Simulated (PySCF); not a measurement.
Al(H)2(F)(HNMe2) (C2H9AlFN), SMILES CNC.[F][AlH2] (of its parts, which are bonded in the computed structure), neutral, multiplicity 1.

Geometry optimised at B3LYP-D3(BJ)/def2-SVP. The structure was generated by enumeration; whether it is a known compound was not checked.

Computed with PySCF with TDDFT-ωB97X/def2-SVPD.

Vertical excitations. The molecule is in vacuum.

**Question.** List the lowest excited states. (The exact figures need the calculation; the answer reports its results.)

**Answer.** 
```
state  energy (eV)  λ (nm)      f                                                                  main pairs
-----  -----------  ------  -----  --------------------------------------------------------------------------
S1            7.19     172  0.010                                            HOMO→LUMO+1 53 %, HOMO→LUMO 23 %
S2            7.57     164  0.096         HOMO→LUMO+2 40 %, HOMO→LUMO 27 %, HOMO→LUMO+5 10 %, HOMO→LUMO+1 9 %
S3            8.15     152  0.048                          HOMO→LUMO+2 38 %, HOMO→LUMO 26 %, HOMO→LUMO+1 21 %
S4            8.35     148  0.053                                                            HOMO−1→LUMO 61 %
S5            8.84     140  0.183                                      HOMO−1→LUMO+1 47 %, HOMO−1→LUMO+2 31 %
S6            9.00     138  0.187                                          HOMO→LUMO+4 53 %, HOMO→LUMO+3 11 %
S7            9.27     134  0.404      HOMO→LUMO+3 19 %, HOMO−1→LUMO+2 17 %, HOMO→LUMO+4 14 %, HOMO→LUMO 10 %
S8            9.37     132  0.153  HOMO→LUMO+3 19 %, HOMO−1→LUMO+2 17 %, HOMO−1→LUMO+1 16 %, HOMO→LUMO+6 14 %
S9            9.68     128  0.098     HOMO→LUMO+6 20 %, HOMO→LUMO+3 11 %, HOMO−1→LUMO+3 11 %, HOMO→LUMO+5 9 %
S10           9.74     127  0.068      HOMO−1→LUMO+4 28 %, HOMO→LUMO+6 20 %, HOMO−1→LUMO 9 %, HOMO−2→LUMO 6 %
T1            6.85     181      0                          HOMO→LUMO+1 52 %, HOMO→LUMO 16 %, HOMO→LUMO+4 12 %
T2            7.29     170      0         HOMO→LUMO+2 47 %, HOMO→LUMO+5 15 %, HOMO→LUMO 10 %, HOMO→LUMO+4 8 %
T3            7.90     157      0                        HOMO−1→LUMO 36 %, HOMO−1→LUMO+1 13 %, HOMO→LUMO 12 %
T4            8.00     155      0        HOMO→LUMO 33 %, HOMO→LUMO+1 16 %, HOMO→LUMO+2 15 %, HOMO−1→LUMO 10 %
```
Triplets are in the Tamm–Dancoff approximation, which puts them higher than full response would, so one can lie above its singlet here.
